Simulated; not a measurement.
PBE against PBE0 for Al(Me)3. Each level is taken at its own relaxed geometries (where no basis is named, def2-TZVP; DFT functionals carry a dispersion term only where D3 is named).

The structure compared is the lowest at PBE0 among those that both levels reach and that pass the checks made (modes over 15 cm⁻¹, clear bonding, no singlet with degenerate open orbitals and, where defined, T1 under 0.022 for singlets or 0.03 for open shells and <S²> within 0.1 of the pure value). Its geometry at PBE0:

```xyz
13

Al    -0.0010     0.0027     0.0024
C     -1.3610    -1.4010    -0.1431
H     -1.3151    -1.8771    -1.1299
H     -2.3724    -0.9902    -0.0535
H     -1.2515    -2.1911     0.6041
C     -0.1717     1.6447    -1.0539
H      0.7634     1.8914    -1.5677
H     -0.3914     2.4977    -0.4005
H     -0.9658     1.5979    -1.8035
C      1.5318    -0.2409     1.1992
H      2.1926     0.6286     1.2424
H      2.1369    -1.0987     0.8829
H      1.2051    -0.4639     2.2209
```
Charge 0, spin multiplicity 1.

```json
[
 {"quantity": "mean C–Al bond of the singlet (Å)", "PBE": "1.971", "r2SCAN": "1.958", "PBE0": "1.960", "PBE − PBE0": "+0.012"},
 {"quantity": "mean C–H bond of the singlet (Å)", "PBE": "1.102", "r2SCAN": "1.095", "PBE0": "1.095", "PBE − PBE0": "+0.007"},
 {"quantity": "highest mode of the singlet (cm⁻¹)", "PBE": "3045", "r2SCAN": "3104", "PBE0": "3124", "PBE − PBE0": "-80"},
 {"quantity": "harmonic zero-point energy of the singlet (kcal/mol)", "PBE": "64.47", "r2SCAN": "65.93", "PBE0": "66.27", "PBE − PBE0": "-1.79"}
]
```

Singlets are unrestricted at PBE, r2SCAN, PBE0. Only some starts were tried; other isomers or loose complexes may lie lower. Multiplicity 3 is left out (borderline bonding at PBE0). Multiplicity 5 is left out (unconverged or unlike at the two levels, or too high above the lowest end found). Modes are matched by rank, not by symmetry. 

PBE0 is itself an approximate functional, so these are differences between two approximations. Differences are taken before rounding.
Bonds are judged by distance (1.2 times the sum of covalent radii, 1.32 for bridging hydrogen, 1.5 where pieces are held stiffly; atoms across a flat four-ring of two O, N, S or halogen bridges, and doubly bridged s-block atoms, are not joined).
